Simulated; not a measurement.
Gas-phase electronic energies from the program, PBE0-D4/def2-TZVP geometries. CBS: MP2 limit from def2 TZ/QZ plus the TZ coupled-cluster correction, frozen cores. DFT in def2-TZVPP. B3LYP here is the variant with VWN-RPA as its local correlation; programs differ in this. For Ga, Ge outer-core shells are correlated without core-valence functions, which leaves a few kJ/mol of doubt a bond. Scalar relativity is left out up to krypton. One conformer a species, not always the lowest. Close contacts that the SMILES don't draw, and that count in the energies: Ga···O 2.24 Å in `O[SiH]([GeH3])[CH2][GaH2]`.

Consider the redistribution: `O[SiH]([GeH3])[CH2][GaH2]` + `[SiH3][SiH3]` → `O[SiH2][GeH3]` + `[SiH3][SiH2][CH2][GaH2]`.

Task: Is it downhill or uphill in electronic energy at CCSD(T)/CBS, and by how much? (An estimate is asked.)

Result: The calculation gave: Uphill: ΔE = +8.7 kcal/mol.

Task: What do these levels give: PBE-D4, r2SCAN-D4, B3LYP-D4, ωB97X-V, PBE0, B3LYP, HF/def2-TZVPP, SCS-MP2/def2-TZVPP, CCSD/def2-TZVPP, CCSD(T)/def2-TZVPP, MP2/def2-QZVPP, SCS-MP2/def2-QZVPP? (An estimate is asked.)

Result: The calculation gave: PBE-D4 8.5, r2SCAN-D4 9.4, B3LYP-D4 8.0, ωB97X-V 8.7, PBE0 7.9, B3LYP 6.5, HF/def2-TZVPP 5.6, SCS-MP2/def2-TZVPP 8.4, CCSD/def2-TZVPP 8.7, CCSD(T)/def2-TZVPP 9.3, MP2/def2-QZVPP 8.8, SCS-MP2/def2-QZVPP 7.9 kcal/mol.

Largest T1 diagnostic among the species: 0.013.

In def2-TZVPP, CCSD(T) changes the Hartree–Fock value by +3.7 kcal/mol (the triples alone add +0.6 kcal/mol) and MP2 changes it by +3.7 kcal/mol. The D4 term adds +1.6 kcal/mol with B3LYP and +0.8 kcal/mol with PBE0; it sums over pairs of atoms, weighted by their polarisabilities, and B3LYP, whose exchange is more repulsive, gets the larger term.

Wall times of runs on species here (8 to 14 atoms): PBE-D4/def2-TZVPP single point (4 runs), 1.2 to 7.5 s each on 2 to 4 threads, plus one NVIDIA H100 GPU for one of the runs; PBE0-D4/def2-TZVP vibrational analysis (3 runs), 20 s to 3.3 min each on 2 threads, plus one NVIDIA H100 GPU for one of the runs. They ran on AMD EPYC 7R13 or Arm Neoverse V1 (where recorded). Some hosts and some GPUs were shared, and the program was a development build.
